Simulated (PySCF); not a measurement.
## How the electrostatic solvation energy scales with the dielectric constant

System: H4BeSeSi (SMILES [SiH3][Be][SeH]), singlet, geometry from GFN2-xTB (such geometries of metal compounds can be far from the true shape). Level: PBE/def2-SVP (PySCF). Sums are taken with unrounded values, so a last digit can differ.

IEF-PCM at a fixed geometry gives E(solvent) - E(gas) = -3.99 kcal/mol in 2-propanol (ε = 19.264). Other solvents: dichloromethane (ε = 8.93), tetrahydrofuran (ε = 7.4257), n-hexane (ε = 1.8819).

Task: Estimate the other solvents by scaling with f(ε) = (ε - 1)/(2ε + 1) (Onsager, for a dipole).

Result: f = 0.4621 for 2-propanol; each estimate is -3.99 × f(ε)/0.4621.
| solvent | f(ε) | estimate (kcal/mol) | IEF-PCM run (kcal/mol) |
|---|---|---|---|
| dichloromethane | 0.4205 | -3.63 | -3.56 |
| tetrahydrofuran | 0.4054 | -3.50 | -3.40 |
| n-hexane | 0.1851 | -1.60 | -1.40 |
The scaling leaves out higher multipoles, the cavity's shape and the solute's polarisation. Cavity and dispersion terms are in neither column.
